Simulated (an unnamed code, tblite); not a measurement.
Removing and adding an electron: `O=Cc1ccc(C(=O)c2ccccc2)cc1`. Charge 0, multiplicity 1. Geometry: r2SCAN-D4/def2-SVP. The unnamed code, gas phase; energy differences of separate SCF runs; the oxidised species was run as a doublet alone; the reduced species was run as a doublet alone.

```tsv
atom	x (Å)	y (Å)	z (Å)
O1	-4.2684	-0.5617	-3.3475
C2	-3.1889	-1.0933	-3.4818
C3	-2.0952	-1.0299	-2.4832
C4	-2.2781	-0.3144	-1.2883
C5	-1.2477	-0.2444	-0.3556
C6	-0.0254	-0.9020	-0.5988
C7	1.0922	-0.9371	0.4048
O8	1.8183	-1.9177	0.4623
C9	1.3051	0.2220	1.3253
C10	0.9571	1.5416	0.9855
C11	1.2523	2.5924	1.8573
C12	1.8827	2.3332	3.0780
C13	2.2397	1.0225	3.4193
C14	1.9659	-0.0246	2.5423
C15	0.1413	-1.6436	-1.7814
C16	-0.8812	-1.6939	-2.7241
H17	-2.9411	-1.6883	-4.4028
H18	-3.2417	0.1748	-1.1186
H19	-1.3947	0.2987	0.5819
H20	0.4820	1.7518	0.0233
H21	0.9925	3.6181	1.5805
H22	2.1045	3.1563	3.7638
H23	2.7395	0.8221	4.3715
H24	2.2550	-1.0530	2.7747
H25	1.0853	-2.1734	-1.9328
H26	-0.7510	-2.2559	-3.6556
```

The xTB rows come from tblite.

Task: Estimate orbital energies and vertical ionisation energies and electron affinities at: GFN1-xTB; GFN2-xTB; PBE-D4/def2-SVP; PBE0-D4/def2-SVP; PBE0-D4/def2-TZVP.

Result: 
```json
{"level": "GFN1-xTB", "−HOMO (eV)": "12.15", "vertical IE (eV)": "14.36", "−LUMO (eV)": "9.45", "vertical EA (eV)": "7.17", "HOMO–LUMO gap (eV)": "2.70", "IE − EA (eV)": "7.18", "remarks": "–"}
{"level": "GFN2-xTB", "−HOMO (eV)": "10.91", "vertical IE (eV)": "13.16", "−LUMO (eV)": "8.56", "vertical EA (eV)": "6.27", "HOMO–LUMO gap (eV)": "2.35", "IE − EA (eV)": "6.89", "remarks": "–"}
{"level": "PBE-D4/def2-SVP", "−HOMO (eV)": "5.83", "vertical IE (eV)": "–", "−LUMO (eV)": "3.31", "vertical EA (eV)": "1.21", "HOMO–LUMO gap (eV)": "2.53", "IE − EA (eV)": "–", "remarks": "HOMO above zero (-1 doublet)"}
{"level": "PBE0-D4/def2-SVP", "−HOMO (eV)": "7.45", "vertical IE (eV)": "–", "−LUMO (eV)": "2.53", "vertical EA (eV)": "1.10", "HOMO–LUMO gap (eV)": "4.92", "IE − EA (eV)": "–", "remarks": "HOMO above zero (-1 doublet)"}
{"level": "PBE0-D4/def2-TZVP", "−HOMO (eV)": "7.52", "vertical IE (eV)": "8.96", "−LUMO (eV)": "2.64", "vertical EA (eV)": "–", "HOMO–LUMO gap (eV)": "4.88", "IE − EA (eV)": "–", "remarks": "–"}
```

Relaxing the oxidised species (r2SCAN-D4/def2-SVP) changes its energy by -0.11 eV at PBE0-D4/def2-TZVP, so the adiabatic ionisation energy to this nearest minimum is 8.85 eV.  Relaxing the reduced species (r2SCAN-D4/def2-SVP) changes its energy by -0.23 eV at PBE-D4/def2-SVP, so the adiabatic electron affinity to this nearest minimum is 1.45 eV. At PBE0-D4/def2-SVP it is 1.30 eV. The highest occupied level of the relaxed charge -1 doublet lies above zero (up to 0.61 eV). By energy differences its removal costs 1.45 eV (each at its own geometry, to the charge 0 singlet, at PBE-D4/def2-SVP); self-interaction error and the lack of diffuse functions both raise the level.  Run but left out: PBE-D4/def2-TZVP (charge +1 doublet: an occupied level 0.01 eV above an empty one).   A HOMO above zero means that the electron is unbound at that level or that self-interaction error raises the level; the energy of removing that electron tells which. Raw xTB energy differences between charge states are shifted by several eV; the methods need an empirical correction for them. Sets without diffuse functions give affinities that are too small.

Wall time of the runs with 26 atoms in the input: PBE-D4/def2-SVP single point in the unnamed code (3 runs), 6 to 12 s each on 4 threads; PBE0-D4/def2-SVP single point in the unnamed code (2 runs), 13 to 23 s each on 4 threads; PBE0-D4/def2-TZVP single point in the unnamed code (3 runs), 61 s to 4.8 min each on 4 threads. They ran on Arm Neoverse V1. Each time covers all that its run computed. The hosts were shared, and the unnamed code was a development build.
